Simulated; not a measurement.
Reactions of FGeH3S, SMILES `[F][GeH2][SH]`.

Gas-phase electronic energies from the program, PBE0-D4/def2-TZVP geometries. CCSD(T)/CBS is the MP2 limit (def2-TZVPP, def2-QZVPP) plus CCSD(T) − MP2 in def2-TZVPP, frozen cores. This one scheme is used for every species. DFT in def2-TZVPP. Elements past krypton have def2 core potentials. For Ga, Ge, Sn, W outer-core shells are correlated without core-valence functions, which leaves a few kJ/mol of doubt a bond. Scalar relativity is left out up to krypton. Each species was taken in one conformer, which may not be the lowest. Close contacts that the SMILES don't draw, and that count in the energies: H···Al 2.00 Å in `N[SiH2][AlH][S][SiH3]`.

```json
{"reaction": "`[F][GeH2][SH]` + `CNCN` → `N[CH2][GeH]([F])[SH]` + CH₃NH₂", "ωB97M-V (eV)": "-0.30", "MP2/CBS(def2) (eV)": "-0.39", "r2SCAN-D4 (eV)": "-0.29", "ωB97X-V (eV)": "-0.27", "CCSD(T)/CBS(def2) (eV)": "-0.35"}
{"reaction": "`[F][GeH2][SH]` + `C[SiH3]` → `C[SiH2][GeH2][F]` + H₂S", "ωB97M-V (eV)": "0.42", "MP2/CBS(def2) (eV)": "0.47", "r2SCAN-D4 (eV)": "0.41", "ωB97X-V (eV)": "0.41", "CCSD(T)/CBS(def2) (eV)": "0.40"}
{"reaction": "`[F][GeH2][SH]` + `[CH3][GaH][CH2]F` → `F[CH2][GeH2][SH]` + `[CH3][GaH][F]`", "ωB97M-V (eV)": "-0.44", "MP2/CBS(def2) (eV)": "-0.47", "r2SCAN-D4 (eV)": "-0.46", "ωB97X-V (eV)": "-0.45", "CCSD(T)/CBS(def2) (eV)": "-0.45"}
{"reaction": "`[F][GeH2][SH]` + `N[SiH3]` → `N[SiH2][GeH2][SH]` + H–F", "ωB97M-V (eV)": "0.56", "MP2/CBS(def2) (eV)": "0.44", "r2SCAN-D4 (eV)": "0.53", "ωB97X-V (eV)": "0.59", "CCSD(T)/CBS(def2) (eV)": "0.44"}
{"reaction": "`[F][GeH2][SH]` + CH₃NH₂ → `C[NH][GeH2][F]` + H₂S", "ωB97M-V (eV)": "0.30", "MP2/CBS(def2) (eV)": "0.27", "r2SCAN-D4 (eV)": "0.34", "ωB97X-V (eV)": "0.28", "CCSD(T)/CBS(def2) (eV)": "0.26"}
{"reaction": "`[F][GeH2][SH]` + `C[SiH2]C(F)(F)F` → `C[SiH2][GeH2][SH]` + `FC(F)(F)F`", "ωB97M-V (eV)": "0.52", "MP2/CBS(def2) (eV)": "0.57", "r2SCAN-D4 (eV)": "0.45", "ωB97X-V (eV)": "0.53", "CCSD(T)/CBS(def2) (eV)": "0.52"}
{"reaction": "`[F][GeH2][SH]` + `[BH2][SnH2][CH2]F` → `[BH2][GeH2][F]` + `F[CH2][SnH2][SH]`", "ωB97M-V (eV)": "-0.11", "MP2/CBS(def2) (eV)": "-0.13", "r2SCAN-D4 (eV)": "-0.12", "ωB97X-V (eV)": "-0.12", "CCSD(T)/CBS(def2) (eV)": "-0.14"}
{"reaction": "`[F][GeH2][SH]` + `N[SiH2][AlH][S][SiH3]` → `N[SiH2][GeH2][SH]` + `[F][AlH][S][SiH3]`", "ωB97M-V (eV)": "-1.40", "MP2/CBS(def2) (eV)": "-1.52", "r2SCAN-D4 (eV)": "-1.34", "ωB97X-V (eV)": "-1.34", "CCSD(T)/CBS(def2) (eV)": "-1.47"}
{"reaction": "`[F][GeH2][SH]` + `[OH][W]([F])([F])([F])=[S]` → `[OH][GeH2][SH]` + `[F][W]([F])([F])([F])=[S]`", "ωB97M-V (eV)": "0.02", "MP2/CBS(def2) (eV)": "0.03", "r2SCAN-D4 (eV)": "0.00", "ωB97X-V (eV)": "0.02", "CCSD(T)/CBS(def2) (eV)": "0.03"}
{"reaction": "`[F][GeH2][SH]` + `COCCCF` → `FC[CH2][GeH2][F]` + `COCS`", "ωB97M-V (eV)": "0.73", "MP2/CBS(def2) (eV)": "0.70", "r2SCAN-D4 (eV)": "0.73", "ωB97X-V (eV)": "0.74", "CCSD(T)/CBS(def2) (eV)": "0.70"}
```

Largest T1 diagnostic: 0.021, for `[OH][W]([F])([F])([F])=[S]`.

Wall times of runs on species here (2 to 15 atoms): PBE0-D4/def2-TZVPP single point (28 runs), 0.15 to 7 s each on 2 to 8 threads; B97M-V/def2-TZVPP single point (20 runs), 0.45 to 13 s each on 2 to 8 threads; wB97M-V/def2-TZVPP single point (28 runs), 0.55 to 20 s each on 2 to 8 threads; MP2/def2-QZVPP single point (23 runs), 4.9 to 39 s each on 2 to 8 threads, plus one NVIDIA H100 GPU for one of the runs; PBE0-D4/def2-TZVP relaxation (28 runs), 0.6 to 99 s each on 2 to 8 threads, plus one NVIDIA H100 GPU for one of the runs; PBE0-D4/def2-TZVP vibrational analysis (20 runs), 1.2 s to 5.4 min each on 2 to 8 threads. They ran on various AMD EPYC, Arm Neoverse and Intel Xeon processors (where recorded). Some hosts and some GPUs were shared, so the times are rough. The program was a development build.
